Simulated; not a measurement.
Reactions of `CO[SiH](F)OC`.

Computed with an electronic-structure code on PBE0-D4/def2-TZVP structures; ΔE is electronic, products minus reactants. CBS: MP2 limit from def2 TZ/QZ plus the TZ coupled-cluster correction, frozen cores. This one scheme is used for every species. Functionals use def2-TZVPP. B3LYP here is the variant with VWN-RPA as its local correlation; programs differ in this. Elements past krypton have def2 core potentials. For Ge, I outer-core shells are correlated without core-valence functions, which leaves a few kJ/mol of doubt a bond. Scalar relativity is left out up to krypton. One conformer a species, not always the lowest.

```
                                                                                    reaction  CCSD(T)/CBS(def2) (kcal/mol)
                                  `CO[SiH](F)OC` + `O[SiH2]F` → `CO[SiH](F)O[SiH2]F` + CH₃OH                          -3.7
                                                `CO[SiH](F)OC` + H₂O → `CO[SiH](O)F` + CH₃OH                           0.9
`CO[SiH](F)OC` + `[CH3][Ge]([NH2])([OH])[Cl]` → `CO[SiH](O)F` + `C[O][Ge]([CH3])([NH2])[Cl]`                          -0.1
                                             `CO[SiH](F)OC` + CH₃SH → `CO[SiH](F)SC` + CH₃OH                          13.0
                                             `CO[SiH](F)OC` + `C#C` → `C#C[SiH](OC)OC` + H–F                          27.8
                               `CO[SiH](F)OC` + `[OH][GeH3]` → `CO[SiH](F)[O][GeH3]` + CH₃OH                          -5.0
                                                          `CO[SiH](F)OC` → `CO[Si]F` + CH₃OH                          61.3
                                                   `CO[SiH](F)OC` + H₂ → `CO[SiH2]F` + CH₃OH                             ?
                                                  `CO[SiH](F)OC` + HI → `CO[SiH](I)OC` + H–F                             ?
                                                           `CO[SiH](F)OC` → `CO[Si]OC` + H–F                             ?
```

(1) Fill in the missing values. (An estimate is asked.)

Largest T1 diagnostic: 0.014, for `CO[Si]F`.

Results:

(1) Computed: `CO[SiH](F)OC` + H₂ → `CO[SiH2]F` + CH₃OH: +24.7 kcal/mol; `CO[SiH](F)OC` + HI → `CO[SiH](I)OC` + H–F: +13.9 kcal/mol; `CO[SiH](F)OC` → `CO[Si]OC` + H–F: +73.0 kcal/mol.

Wall-clock times of runs on species here (2 to 15 atoms): PBE0-D4/def2-TZVPP single point (21 runs), 0.05 to 13 s each on 2 to 4 threads, plus one NVIDIA H100 GPU for 7 of the runs; CCSD(T)/def2-TZVPP single point (21 runs), 0.1 s to 2.7 min each on 2 to 4 threads, plus one NVIDIA H100 GPU for 8 of the runs; PBE0-D4/def2-TZVP relaxation (21 runs), 0.15 to 95 s each on 2 to 4 threads, plus one NVIDIA H100 GPU for 8 of the runs; PBE0-D4/def2-TZVP vibrational analysis (14 runs), 0.15 s to 2.4 min each on 2 to 4 threads, plus one NVIDIA H100 GPU for one of the runs. They ran on AMD EPYC 7R13 or Intel Xeon 6975P-C (where recorded). Some hosts and some GPUs were shared, and the program was a development build.
